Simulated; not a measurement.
A structure relaxed at PBE0-D4/def2-TZVP, charge 0, multiplicity 1:

```xyz
11

Si   -2.250   -0.413   -0.069
N    -0.941    0.708    0.149
Al    0.776    0.333    0.172
O     1.854   -0.993    0.058
C     2.650    0.211    0.161
Cl    3.595    0.555   -1.315
H    -1.624   -1.752   -0.209
H    -3.171   -0.406    1.098
H    -3.043   -0.097   -1.286
H    -1.210    1.677    0.261
H     3.363    0.178    0.980
```

Task: Give its formula and SMILES.

Result: CH5AlClNOSi, `[SiH3][NH][Al]1[O][CH]1Cl`.

Task: Summarise the bond lengths by kind.

Result: 1 × N–Si 1.737 Å; 3 × H–Si 1.485 to 1.487 Å; 1 × Al–N 1.758 Å; 1 × H–N 1.011 Å; 1 × Al–O 1.712 Å; 1 × Al–C 1.877 Å; 1 × C–O 1.446 Å; 1 × C–Cl 1.787 Å; 1 × C–H 1.087 Å.

Computed with an electronic-structure code.

Wall-clock time of a run on this molecule: PBE0-D4/def2-TZVP vibrational analysis, 2.1 min. It ran on 4 threads of Intel Xeon 6975P-C. Shared host; development build.
